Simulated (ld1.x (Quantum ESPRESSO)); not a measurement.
Results of a calculation; reference values are marked as such.
Hardness and transferability of assorted potentials

Generated with ld1.x 7.5 (TM, RRKJ, ultrasoft, PAW), atompaw 4.2 or ONCVPSP 4.0.1. The cutoff is in Ry: for ld1.x and atompaw files where the sum of valence levels is converged to 10 mRy in a Bessel basis, for ONCV files where the hardest occupied wave has 1 mHa per electron of residual kinetic energy. The error is the largest all-electron minus pseudo excitation energy over each file’s own test configurations (ionisations up to +4, promotions, holes and added fractions of an electron), all of which were solved. The labels leave out finer settings (local radius, basis sizes, second energies), which also bear on the numbers. Spin-polarised tests are not counted. The rows are a selection from randomly drawn settings: files with unsolved tests, undetermined cutoffs or missed reference levels are left out.

A true bound ghost makes a file unfit for plane-wave use even where its test errors are small: the radial tests pick states by their node count and pass the ghost by.

```tsv
element	potential	cutoff (Ry)	largest error (meV)	bound ghosts
Si	PAW, LDA (PZ), non-relativistic, rc 1.75/2.30/1.70 (spd), local smoothed, core correction yes, reference 3s2 3p0	10	-24	none
Ga	ultrasoft, PBE, scalar-relativistic, rc 2.35/2.20 (sp), local smoothed, core correction yes, reference 4s2 4p1	6	-183	none
Rh	PAW, LDA (PZ), scalar-relativistic, rc 1.35/1.80/2.10 (spd), local smoothed, core correction yes, reference 4s2 4p6 4d8.5 5s0.5 5p0	35	+7.2	none
Ir	TM, BLYP, fully relativistic, rc 1.75/2.50/2.25 (spd), local p, core correction yes, reference 5d6 6s0 6p0	35	-579	none
Po	TM, PBE, fully relativistic, rc 1.60/2.00/1.30 (spd), local s, core correction no, reference 5d10 6s2 6p3	90	-226	none
```

Problem. Fill in the row for Cl: TM semilocal, LDA (PZ), scalar-relativistic, rc 1.05/1.15/0.90 (spd), local p, core correction no, reference 3s2 3p3.

Solution. cutoff 90 Ry, largest error +48 meV, bound ghosts: none.

Problem. Fill in the row for Cs: TM, PBE, scalar-relativistic, rc 4.15/3.65/4.20 (spd), local d, core correction yes, reference 5d0 6s1 6p0.

Solution. cutoff 6 Ry, largest error -6.2 meV, bound ghosts: s.

Cost: 7 timed runs behind this took 0.94 to 2 s of wall time each (median 1.7 s), on one thread (processor not recorded).
